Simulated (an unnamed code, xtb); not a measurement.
# Isomers of C3H5Al in order of energy

5 gas-phase structures of C3H5Al, found in a search over its isomers (lower ones may exist). Each was relaxed with GFN2-xTB; where two conformers were screened, the lower at r2SCAN-D4/def2-SVP is listed:

A. `CC#[C][AlH2]`, a singlet
B. `C1=[CH][AlH][CH2]1`, a singlet
C. `C=C=[CH][AlH2]`, a singlet
D. `C#[C][AlH][CH3]`, a singlet
E. `C#C[CH2][AlH2]`, a singlet

**Question.** Estimate their order in r2SCAN-D4/def2-SVP energy at these geometries, lowest first.

**Answer.** Calculated order at r2SCAN-D4/def2-SVP: B (0.0), D (6.0), A (7.0), C (13.3), E (27.6) kcal/mol. CCSD(T)/def2-TZVP after further relaxation puts D lowest instead.

Energies above the lowest of each column, in kcal/mol; the last columns are at B3LYP-D3(BJ)/def2-SVP geometries and were run for some of them only (a dash: not run or not comparable):

```csv
structure,GFN2-xTB,HF/STO-3G,r2SCAN-D4/def2-SVP,B3LYP-D3(BJ)/def2-SVP,CCSD(T)/def2-TZVP
B,13.0,8.2,0.0,0.0,1.6
D,18.9,0.0,6.0,2.2,0.0
A,0.0,6.8,7.0,3.4,4.4
C,12.9,32.1,13.3,9.4,–
E,15.3,28.8,27.6,–,–
```

CCSD(T)/def2-TZVP puts D lowest of those it was run on; GFN2-xTB picks A, r2SCAN-D4/def2-SVP picks B, B3LYP-D3(BJ)/def2-SVP picks B. CCSD(T)/def2-TZVP orders those it was run on as D (0.0), B (1.6), A (4.4) kcal/mol. Flexible structures stand in one conformer each, not always the lowest. Frequencies (B3LYP-D3(BJ)/def2-SVP) were run for A, B, D alone.

Over these structures GFN2-xTB departs from r2SCAN-D4/def2-SVP by 9.4 kcal/mol on average once a common shift is removed. The r2SCAN-D4/def2-SVP energy: about 2.1 s on a shared host (unnamed code).

Hardware used for the timed runs behind this: 2 threads of Intel Xeon at 2.5 GHz (Skylake/Cascade Lake). The machines were shared, and the unnamed code was a development build.
